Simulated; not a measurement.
Reactions of GaH6NOSi (`N[SiH](O)[GaH2]`).

Calculated with an electronic-structure code (gas phase, PBE0-D4/def2-TZVP geometries, no zero-point term in ΔE). CCSD(T)/CBS adds triple-zeta CCSD(T) − MP2 to the extrapolated MP2 energy (def2 sets, frozen cores). This one scheme is used for every species. Functionals use def2-TZVPP. B3LYP here is the variant with VWN-RPA as its local correlation; programs differ in this. Open shells (•) are unrestricted, without spin–orbit coupling. Elements past krypton have def2 core potentials. For Ga, Sn outer-core shells are correlated without core-valence functions, which leaves a few kJ/mol of doubt a bond. Scalar relativity is left out up to krypton. One conformer a species, not always the lowest. Close contacts that the SMILES don't draw, and that count in the energies: H···Ga 1.98 Å in `[SiH3]B[S][GaH2]`; Ga···S 2.70 Å in `N[SiH](S)[GaH2]`.

```csv
reaction,B3LYP-D4 (kcal/mol),CCSD(T)/CBS(def2) (kcal/mol)
`N[SiH](O)[GaH2]` + `[SiH3]BS[SiH3]` → `[SiH3]B[S][GaH2]` + `N[SiH](O)[SiH3]`,-8.0,-8.9
`N[SiH](O)[GaH2]` + `N=C=CC(=N)O` → `N=C(O)[SiH](N)O` + `N=C=[CH][GaH2]`,-13.3,-15.3
`N[SiH](O)[GaH2]` + `[GaH2][SnH3]` → `N[SiH](O)[SnH3]` + `[GaH2][GaH2]`,1.2,1.0
`N[SiH](O)[GaH2]` + `[OH][Al]([SH])[SH]` → `N[SiH](S)[GaH2]` + `[OH][Al]([OH])[SH]`,1.8,1.2
`N[SiH](O)[GaH2]` + H₂ → `N[SiH2][GaH2]` + H₂O,20.6,19.8
`N[SiH](O)[GaH2]` → `[GaH3]` + `N[Si]O`,31.1,33.2
`N[SiH](O)[GaH2]` + `[SiH3]S` → `N[SiH](O)S[SiH3]` + `[GaH3]`,-16.5,-17.1
`N[SiH](O)[GaH2]` → `[NH2][GaH][O][SiH3]`,-14.3,-16.4
`N[SiH](O)[GaH2]` + acetylene → `C#C[SiH](N)[GaH2]` + H₂O,13.7,13.3
`N[SiH](O)[GaH2]` → `[GaH2]`• + `N[SiH]O`•,68.4,75.3
```

Largest T1 diagnostic: 0.016, for `[SiH3]B[S][GaH2]`.

Wall times of runs on species here (2 to 12 atoms): PBE0-D4/def2-TZVPP single point (25 runs), 0.05 to 7 s each on 2 to 4 threads; PBE0-D4/def2-TZVP vibrational analysis (21 runs), 0.15 s to 3.1 min each on 2 to 4 threads, plus one NVIDIA H100 GPU for one of the runs. They ran on various AMD EPYC, Arm Neoverse and Intel Xeon processors (where recorded). Some hosts and some GPUs were shared, so the times are rough. The program was a development build.
